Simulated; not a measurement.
Reactions of AlClH6Si2, SMILES `[AlH2][SiH2][SiH2]Cl`.

Computed with an electronic-structure code on PBE0-D4/def2-TZVP structures; ΔE is electronic, products minus reactants. CBS: MP2 limit from def2 TZ/QZ plus the TZ coupled-cluster correction, frozen cores. This one scheme is used for every species. DFT in def2-TZVPP. Each species was taken in one conformer, which may not be the lowest. Close contacts that the SMILES don't draw, and that count in the energies: Cl···Al 2.53 Å in `[AlH2][SiH2][SiH2]Cl`; Al···Cl 2.52 Å in `C[SiH](Cl)[SiH2][AlH2]`.

| reaction | CCSD(T)/CBS(def2) (eV) |
| --- | --- |
| `[AlH2][SiH2][SiH2]Cl` + `N=C[SiH3]` → `[SiH3][SiH2]Cl` + `N=[C]([AlH2])[SiH3]` | ? |
| `[AlH2][SiH2][SiH2]Cl` + `C=CN[SiH3]` → `C=CN([SiH3])[SiH2]Cl` + `[AlH2][SiH3]` | -0.25 |
| `[AlH2][SiH2][SiH2]Cl` + `C[SiH](Cl)N=C=O` → `C[SiH](Cl)[SiH2][AlH2]` + `O=C=N[SiH2]Cl` | ? |
| `[AlH2][SiH2][SiH2]Cl` + `O[SiH3]` → `O[SiH2][SiH2][SiH2]Cl` + `[AlH3]` | 0.42 |
| `[AlH2][SiH2][SiH2]Cl` + `NBO` → `OB[NH][AlH2]` + `[SiH3][SiH2]Cl` | -0.53 |
| `[AlH2][SiH2][SiH2]Cl` + `CO[SiH2]C[SiH3]` → `CO[SiH2][SiH2]Cl` + `[AlH2][SiH2]C[SiH3]` | 0.44 |
| `[AlH2][SiH2][SiH2]Cl` + `N=C(N)O` → `N/C(O)=[N]\[AlH2]` + `[SiH3][SiH2]Cl` | -0.76 |
| `[AlH2][SiH2][SiH2]Cl` + NH₃ → `N[SiH2][AlH2]` + `[SiH3]Cl` | 0.03 |
| `[AlH2][SiH2][SiH2]Cl` + `[OH][AlH2]` → `[AlH2][O][SiH2][AlH2]` + `[SiH3]Cl` | -0.60 |
| `[AlH2][SiH2][SiH2]Cl` + `N=COBN` → `[NH2][AlH][SiH2][SiH2]Cl` + `BOC=N` | ? |

(1) Fill in the missing values. (Best estimate.)

Largest T1 diagnostic: 0.015, for `BOC=N`.

Answers

(1) The calculation gave: `[AlH2][SiH2][SiH2]Cl` + `N=C[SiH3]` → `[SiH3][SiH2]Cl` + `N=[C]([AlH2])[SiH3]`: +0.46 eV; `[AlH2][SiH2][SiH2]Cl` + `C[SiH](Cl)N=C=O` → `C[SiH](Cl)[SiH2][AlH2]` + `O=C=N[SiH2]Cl`: +0.06 eV; `[AlH2][SiH2][SiH2]Cl` + `N=COBN` → `[NH2][AlH][SiH2][SiH2]Cl` + `BOC=N`: +0.49 eV.

Wall times of runs on species here (4 to 15 atoms): PBE0-D4/def2-TZVPP single point (28 runs), 0.35 to 6 s each on 2 to 4 threads, plus one NVIDIA H100 GPU for 2 of the runs; PBE0-D4/def2-TZVP vibrational analysis (21 runs), 6 s to 3.6 min each on 2 to 4 threads, plus one NVIDIA H100 GPU for one of the runs. They ran on various AMD EPYC, Arm Neoverse and Intel Xeon processors (where recorded). Some hosts and some GPUs were shared, so the times are rough. The program was a development build.
